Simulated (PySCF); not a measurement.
From one molecule to another.

First species: C5H7N3.
Structure used (GFN2-xTB), in Å, numbered top down from 1:
```xyz
15
C5H7N3 angstrom
C     -3.1358   -0.0951   -0.5285
C     -2.0781   -0.3060    0.2454
C     -0.7324   -0.0034   -0.1699
N     -0.3480    0.5019   -1.3141
N      0.9842    0.6272   -1.2972
C      1.4278    0.2020   -0.1479
C      2.8395    0.1617    0.2935
N      0.3747   -0.2147    0.6176
H     -4.1333   -0.3285   -0.2001
H     -3.0118    0.3191   -1.5134
H     -2.1784   -0.7224    1.2400
H      3.4654    0.5458   -0.5056
H      3.1394   -0.8603    0.5238
H      2.9794    0.7735    1.1844
H      0.4030   -0.5927    1.5500
```

Second species: C5H2FN2P.
Cartesian coordinates in Å at the GFN2-xTB level; atoms count from 1:
```
atom  x, y, z in Å
N1     0.300    3.394   -0.224
C2     0.294    2.251   -0.162
C3     0.239    0.832   -0.078
C4    -1.006    0.226    0.116
C5    -1.113   -1.142    0.203
F6    -2.345   -1.656    0.391
P7     0.194   -2.299    0.096
C8     1.469   -1.115   -0.133
N9     1.392    0.183   -0.192
H10   -1.895    0.835    0.199
H11    2.476   -1.506   -0.242
```

Levels: B3LYP/def2-SVPD for dipole moment, HOMO energy, LUMO energy, HOMO–LUMO gap, static isotropic polarisability and electronic spatial extent ⟨r²⟩ about the centre of nuclear charge; TDDFT B3LYP/def2-SVPD for lowest singlet excitation; TDA B3LYP/def2-SVPD for lowest triplet excitation (Tamm–Dancoff); GFN2-xTB for rotational constant A and rotational constant C. Geometries: GFN2-xTB. All species are isolated and taken at one optimised geometry, non-relativistic unless stated. Electronic properties by PySCF.

The conformers computed, where there is a choice (atom-mapped SMILES and torsion angles):
- `[CH2:1]=[CH:2][c:3]1[n:4][n:5][c:6]([CH3:7])[nH:8]1`: C1–C2–C3–N4 0°

Question: Which has the higher HOMO–LUMO gap?

Answer: The first: 5.21 eV against 4.64 eV, a difference of 0.57 eV.

Question: Which has the higher dipole moment?

Answer: The first: 5.34 D against 3.41 D, a difference of 1.93 D.

Question: Which of the two has the higher HOMO energy, and by how much?

Answer: The first: -6.46 eV against -7.95 eV, a difference of 1.49 eV.

Question: Which has the higher S1 energy?

Answer: The first: 4.48 eV against 3.46 eV, a difference of 1.02 eV.

Question: Which has the higher ⟨r²⟩?

Answer: The second: 1341 bohr² against 1037 bohr², a difference of 304 bohr².

Question: Which has the higher rotational constant C?

Answer: The first: 1.129 GHz against 0.753 GHz, a difference of 0.376 GHz.

Question: Which of the two has the higher rotational constant A, and by how much?

Answer: The first: 7.312 GHz against 2.783 GHz, a difference of 4.529 GHz.

Question: Which has the higher static isotropic polarisability?

Answer: The second: 95.9 au against 84.3 au, a difference of 11.6 au.

On the first: The vertical singlet–triplet gap S1 − T1 is 1.23 eV (TDDFT singlet less Tamm–Dancoff triplet; S1: HOMO−1→LUMO, weight 0.99; T1: HOMO→LUMO, weight 0.94). The dipole equals about 17.8 × 10⁻³⁰ C·m (1 D = 3.33564 × 10⁻³⁰ C·m).

On the second: The principal polarisabilities are 53.7, 91.5 and 142.6 au; their mean is the isotropic value. No computed singlet falls in the visible range (750 to 380 nm, 1.65 to 3.26 eV); S1 lies 0.20 eV above its blue end.

Of two timed runs behind this (TDDFT B3LYP/def2-SVPD; inputs of 11 to 15 atoms), the shorter took 51 s of wall time and the longer 88 s, on one thread (processor not recorded).
